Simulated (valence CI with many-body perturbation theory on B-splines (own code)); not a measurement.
E1 transitions of Cn³⁰⁺

Level of theory: configuration interaction combined with many-body perturbation theory (CI+MBPT): four valence electrons over a frozen Dirac-Fock core [Xe] 4f14 5d10, radial functions for each j: 8 s, 8 p, 9 d, 9 f, 6 g, 3 h, 2 i, with the one-electron correlation potential Σ1 (screened to all orders), the two-electron term Σ2, the three-electron term Σ3, Breit, model QED; selected single and double excitations, second order for the rest, scaled by the run's own slope (own B-spline code, finite nucleus).

The last digits are not significant, and no measured levels were compared; by estimate large intervals hold to a few tenths of a per cent, small ones and those within an open d or f shell to about a per cent. Core correlation moves these levels by up to 14000 cm⁻¹, and in measured spectra 5 to 20 % of such shifts remained as error; rates that hang on mixing are uncertain with them. The start configuration was taken from a lighter ion of the sequence.

Lines 151 to 186 of 186 in falling wavelength, among levels below 173740 cm⁻¹, chosen from the strongest by gf and those to the six lowest levels. Wavelengths and rates use the calculated energies. Electric multipoles are in the length gauge, E1 and E2 with the static RPA response of the core. Weak lines are less certain than strong ones. Lines between different terms over intervals too small for the method are left out, as are lines whose strength nearly cancels. Where a level lies close to another of its J and parity, the split of strength between their lines is uncertain. The highest levels of a list are the least certain.

Levels are named by their leading jj configuration (3d3/2^4 stands for four electrons in 3d with j = 3/2), which in mixed levels can hold well under half, so a name can repeat and another be missing. Letters in brackets count levels of one name in rising energy.

| λ vac (nm) | Upper | Lower | A (s⁻¹) | S (a.u.) with core polarisation | S without |
| --- | --- | --- | --- | --- | --- |
| 106.0 | (5f5/2^2 5f7/2 6s) J=1 | (5f5/2^4) J=0 | 6.65e+03 | 1.17e-05 | 1.79e-05 |
| 105.8 | (5f5/2^2 5f7/2 6s) J=5 [b] | (5f5/2^3 5f7/2) J=5 [a] | 5.48e+02 | 3.53e-06 | 5.36e-06 |
| 105.7 | (5f5/2^3 6s) J=3 | (5f5/2^4) J=2 | 5.68e+04 | 2.32e-04 | 3.39e-04 |
| 105.6 | (5f5/2^2 5f7/2^2) J=5 [b] | (5f5/2^3 6s) J=4 | 2.88e+01 | 1.84e-07 | 2.30e-07 |
| 105.4 | (5f5/2^2 5f7/2 6s) J=2 [c] | (5f5/2^3 5f7/2) J=2 [a] | 2.97e+04 | 8.59e-05 | 1.27e-04 |
| 105.2 | (5f5/2^2 5f7/2 6s) J=3 [b] | (5f5/2^3 5f7/2) J=4 [a] | 3.55e+04 | 1.43e-04 | 2.11e-04 |
| 104.8 | (5f5/2^2 5f7/2 6s) J=7 [b] | (5f5/2^3 5f7/2) J=7 | 1.47e+04 | 1.25e-04 | 1.79e-04 |
| 104.5 | (5f5/2^2 5f7/2 6s) J=2 [c] | (5f5/2^3 5f7/2) J=3 [a] | 7.91e+03 | 2.23e-05 | 3.19e-05 |
| 103.0 | (5f5/2^2 5f7/2 6s) J=4 [c] | (5f5/2^3 5f7/2) J=4 [a] | 1.79e+04 | 8.68e-05 | 1.30e-04 |
| 102.1 | (5f5/2^2 5f7/2 6s) J=0 | (5f5/2^3 5f7/2) J=1 [a] | 1.40e+05 | 7.37e-05 | 1.07e-04 |
| 100.9 | (5f5/2^2 5f7/2^2) J=4 [e] | (5f5/2^3 6s) J=5 | 3.00e+04 | 1.37e-04 | 2.03e-04 |
| 99.99 | (5f5/2^2 5f7/2 6s) J=7 [b] | (5f5/2^3 5f7/2) J=6 [a] | 6.40e+02 | 4.74e-06 | 7.29e-06 |
| 99.70 | (5f5/2^2 5f7/2^2) J=4 [c] | (5f5/2^3 6s) J=4 | 6.58e+03 | 2.90e-05 | 4.33e-05 |
| 99.60 | (5f5/2^2 5f7/2^2) J=3 [b] | (5f5/2^3 6s) J=4 | 3.19e+01 | 1.09e-07 | 1.76e-07 |
| 97.69 | (5f5/2^2 5f7/2 6s) J=3 [c] | (5f5/2^3 5f7/2) J=4 [a] | 1.99e+04 | 6.42e-05 | 9.66e-05 |
| 95.84 | (5f5/2^2 5f7/2 6s) J=6 [b] | (5f5/2^3 5f7/2) J=5 [a] | 8.19e+02 | 4.63e-06 | 6.93e-06 |
| 94.59 | (5f5/2^2 5f7/2 6s) J=4 [b] | (5f5/2^3 5f7/2) J=5 [a] | 1.18e+03 | 4.44e-06 | 6.54e-06 |
| 92.11 | (5f5/2^2 5f7/2^2) J=4 [d] | (5f5/2^3 6s) J=4 | 3.93e+03 | 1.36e-05 | 2.01e-05 |
| 91.06 | (5f5/2^2 5f7/2 6s) J=4 [c] | (5f5/2^3 5f7/2) J=5 [a] | 9.28e+00 | 3.11e-08 | 2.04e-08 |
| 89.63 | (5f5/2^2 5f7/2^2) J=4 [e] | (5f5/2^3 6s) J=4 | 2.57e+04 | 8.23e-05 | 1.23e-04 |
| 86.98 | (5f5/2^3 6s) J=3 | (5f5/2^4) J=4 | 4.64e+00 | 1.06e-08 | 6.86e-08 |
| 79.19 | (5f5/2^2 5f7/2 6s) J=2 [a] | (5f5/2^4) J=2 | 3.72e+02 | 4.55e-07 | 6.39e-07 |
| 78.62 | (5f5/2^2 5f7/2 6s) J=3 [a] | (5f5/2^4) J=2 | 5.60e+03 | 9.40e-06 | 1.37e-05 |
| 76.58 | (5f5/2^2 5f7/2 6s) J=5 [a] | (5f5/2^4) J=4 | 2.79e+03 | 6.81e-06 | 1.01e-05 |
| 72.69 | (5f5/2^2 5f7/2 6s) J=1 | (5f5/2^4) J=2 | 4.12e+04 | 2.35e-05 | 3.54e-05 |
| 71.57 | (5f5/2^2 5f7/2 6s) J=2 [b] | (5f5/2^4) J=2 | 9.84e+04 | 8.90e-05 | 1.35e-04 |
| 70.54 | (5f5/2^2 5f7/2 6s) J=3 [b] | (5f5/2^4) J=2 | 4.37e+04 | 5.30e-05 | 7.96e-05 |
| 70.02 | (5f5/2^2 5f7/2 6s) J=4 [a] | (5f5/2^4) J=4 | 2.20e+04 | 3.35e-05 | 5.02e-05 |
| 67.78 | (5f5/2^2 5f7/2 6s) J=3 [a] | (5f5/2^4) J=4 | 6.63e+04 | 7.14e-05 | 1.05e-04 |
| 67.22 | (5f5/2^2 5f7/2 6s) J=5 [b] | (5f5/2^4) J=4 | 2.48e+04 | 4.09e-05 | 5.98e-05 |
| 67.09 | (5f5/2^2 5f7/2 6s) J=3 [c] | (5f5/2^4) J=2 | 2.22e+04 | 2.31e-05 | 3.48e-05 |
| 65.54 | (5f5/2^2 5f7/2 6s) J=2 [c] | (5f5/2^4) J=2 | 9.41e+02 | 6.54e-07 | 7.80e-07 |
| 62.50 | (5f5/2^2 5f7/2 6s) J=4 [b] | (5f5/2^4) J=4 | 2.44e+05 | 2.65e-04 | 3.93e-04 |
| 61.68 | (5f5/2^2 5f7/2 6s) J=3 [b] | (5f5/2^4) J=4 | 1.50e+05 | 1.22e-04 | 1.77e-04 |
| 60.94 | (5f5/2^2 5f7/2 6s) J=4 [c] | (5f5/2^4) J=4 | 5.21e+04 | 5.24e-05 | 7.79e-05 |
| 59.03 | (5f5/2^2 5f7/2 6s) J=3 [c] | (5f5/2^4) J=4 | 1.44e+05 | 1.02e-04 | 1.51e-04 |

Cost: the calculation behind this took 6.7 min (wall time) on one thread of Intel Xeon at 2.3 GHz. The host was shared, so the time is rough.
